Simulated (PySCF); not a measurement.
Choosing a molecule for a target property.

Each SMILES stands for a single optimised conformer of the isolated species, non-relativistic unless stated. Electronic properties by PySCF.

Dipoles, sizes and rotational constants follow the conformer. The torsions of the flexible species, by atom-mapped SMILES:
- `[F:1][C@@H:2]1[CH2:3][C@H:4]1[B:5]1[O:6][CH2:7][CH2:8][O:9]1`: C3–C4–B5–O6 -147°
- `[CH3:1][CH2:2][O:3][CH2:4][C@H:5]([F:6])[C:7]([F:8])([F:9])[F:10]`: C1–C2–O3–C4 -72°, C2–O3–C4–C5 -168°, O3–C4–C5–F6 -171°, C4–C5–C7–F8 173°
- `[CH3:1][CH2:2][CH2:3]/[C:4]([SiH3:5])=[CH:6]\[SiH3:7]`: C1–C2–C3–C4 -62°, C2–C3–C4–Si5 -57°

The conformers of `FCCCOCC(F)(F)F` and `C=C(/C=C/F)CB(O)O` aren't listed.

**Question.** Wanted: lowest triplet excitation (Tamm–Dancoff) between 5 eV and 7.3 eV (TDA PBE0/def2-SVPD) and lowest singlet excitation below 7.2 eV (TDDFT PBE0/def2-SVPD), at PBE0-D3(BJ)/def2-SVP geometries. Which candidate meets both?
A. `F[C@@H]1C[C@H]1B1OCCO1`
B. `S=C=[N][Ga]([N]=C=S)[N]=C=S`
C. `FCCCOCC(F)(F)F`
D. `CCOC[C@H](F)C(F)(F)F`
E. `C=C(/C=C/F)CB(O)O`

**Answer.** A. Computed values:
```
                    species  lowest triplet excitation (Tamm–Dancoff)  lowest singlet excitation
          C=C(/C=C/F)CB(O)O                                   3.11 eV                    5.57 eV
S=C=[N][Ga]([N]=C=S)[N]=C=S                                   3.74 eV                    3.92 eV
     F[C@@H]1C[C@H]1B1OCCO1                                   6.97 eV                    7.13 eV
       CCOC[C@H](F)C(F)(F)F                                   7.15 eV                    7.35 eV
             FCCCOCC(F)(F)F                                   7.38 eV                    7.58 eV
```

**Question.** Wanted: HOMO–LUMO gap between 8 eV and 8.7 eV (PBE0/def2-SVPD) and vertical ionisation energy above 10.1 eV (ΔSCF PBE0/def2-SVPD), at PBE0-D3(BJ)/def2-SVP geometries. Which candidate meets both?
A. `F[C@@H]1C[C@H]1B1OCCO1`
B. `[SiH3]/C=C(\CCC)[SiH3]`
C. `FCCCOCC(F)(F)F`
D. `CCOC[C@H](F)C(F)(F)F`
E. `C(/F)=C\C(CB(O)O)=C`

**Answer.** D. Computed values:
```
               species  HOMO–LUMO gap  vertical ionisation energy
   C(/F)=C\C(CB(O)O)=C        5.80 eV                     8.40 eV
[SiH3]/C=C(\CCC)[SiH3]        6.64 eV                     9.30 eV
F[C@@H]1C[C@H]1B1OCCO1        8.41 eV                     9.98 eV
  CCOC[C@H](F)C(F)(F)F        8.56 eV                    10.15 eV
        FCCCOCC(F)(F)F        8.79 eV                    10.32 eV
```

**Question.** Wanted: static isotropic polarisability above 140 au (PBE0/def2-SVPD) and HOMO energy below -7 eV (PBE0/def2-SVPD), at PBE0-D3(BJ)/def2-SVP geometries. Which candidate meets both?
A. `S=C=[N][Ga]([N]=C=S)[N]=C=S`
B. `F[C@@H]1C[C@H]1B1OCCO1`
C. `C=C(/C=C/F)CB(O)O`
D. `CCC/C([SiH3])=C\[SiH3]`

**Answer.** A. Computed values:
| species | static isotropic polarisability | HOMO energy |
| --- | --- | --- |
| F[C@@H]1C[C@H]1B1OCCO1 | 74.9 au | -8.15 eV |
| C=C(/C=C/F)CB(O)O | 86.0 au | -6.52 eV |
| CCC/C([SiH3])=C\[SiH3] | 119.8 au | -7.62 eV |
| S=C=[N][Ga]([N]=C=S)[N]=C=S | 167.2 au | -7.82 eV |

Cost: 6 timed runs behind this (TDDFT PBE0/def2-SVPD; inputs of 10 to 21 atoms) needed 97 s to 6.9 min of wall time each (median 6.2 min), on one thread of various Arm Neoverse and Intel Xeon processors. The hosts were shared with other jobs, which can slow a run.
